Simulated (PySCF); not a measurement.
All of these have the formula C5H9ClOSi. Level of theory: TDDFT CAM-B3LYP/def2-SVPD, vertical, gas phase, core orbitals frozen in the response (PySCF 2.14.0, density-fitted response routines). Geometries: GFN2-xTB; one conformer of each isolated species. Triplets are in the Tamm–Dancoff approximation.

A. `O=C=C(CCl)CC[SiH3]`
B. `[Si@H]([C@@H](C)OC)(C#C)Cl`
C. `O[C@@H]1C=C[C@H](Cl)[C@H]1[SiH3]`
D. `C[SiH2]/C=C(/Cl)C(C)=O`

Lowest singlet levels (six at most, fewer where fewer were computed) with oscillator strengths:

1. 351 nm (f 0.000); 207 nm (f 0.021); 194 nm (f 0.138); 180 nm (f 0.001); 178 nm (f 0.002); 176 nm (f 0.014); T1 3.18 eV
2. 313 nm (f 0.000); 245 nm (f 0.152); 221 nm (f 0.003); 203 nm (f 0.011); 190 nm (f 0.031); 186 nm (f 0.010); T1 3.23 eV
3. 206 nm (f 0.000); 196 nm (f 0.003); 195 nm (f 0.000); 182 nm (f 0.002); 172 nm (f 0.007); 168 nm (f 0.003); T1 5.01 eV
4. 187 nm (f 0.049); 179 nm (f 0.063); 176 nm (f 0.036); 174 nm (f 0.114); 167 nm (f 0.065); 163 nm (f 0.002); T1 4.42 eV

Question: Which spectrum belongs to which structure?

Answer: 1 = A, 2 = D, 3 = B, 4 = C.
- A: S1 at 3.54 eV, HOMO→LUMO (95%); Löwdin shares by element: HOMO carbon 54% or more, oxygen 21%, chlorine 9% (atoms not listed hold the other 17%); LUMO carbon 52% or more, oxygen 31% (atoms not listed hold the other 17%); HOMO -8.22 and LUMO -0.12 eV.
- B: S1 at 6.02 eV, HOMO-1→LUMO (42%), HOMO-3→LUMO (27%), HOMO-2→LUMO+1 (12%); Löwdin shares by element: HOMO oxygen 53%, carbon 28% or more (atoms not listed hold the other 20%); LUMO carbon 43% or more, silicon 20%, chlorine 17% (atoms not listed hold the other 19%); HOMO -9.07 and LUMO 0.57 eV.
- C: S1 at 6.64 eV, HOMO→LUMO (55%), HOMO-1→LUMO (35%); Löwdin shares by element: HOMO carbon 55% or more, oxygen 12%, chlorine 7% (atoms not listed hold the other 25%); LUMO carbon 53% or more, chlorine 13% (atoms not listed hold the other 34%); HOMO -9.25 and LUMO 0.51 eV.
- D: S1 at 3.96 eV, HOMO-1→LUMO (78%), HOMO→LUMO (8%); Löwdin shares by element: HOMO carbon 42% or more, chlorine 26%, oxygen 9% (atoms not listed hold the other 22%); LUMO carbon 61% or more, oxygen 17% (atoms not listed hold the other 22%); HOMO -9.17 and LUMO -1.23 eV.

Cost: 4 timed runs behind this (TDDFT CAM-B3LYP/def2-SVPD; inputs of 17 atoms) needed 71 s to 2.3 min of wall time each, on one thread of various Arm Neoverse and Intel Xeon processors. The hosts were shared with other jobs, which can slow a run.
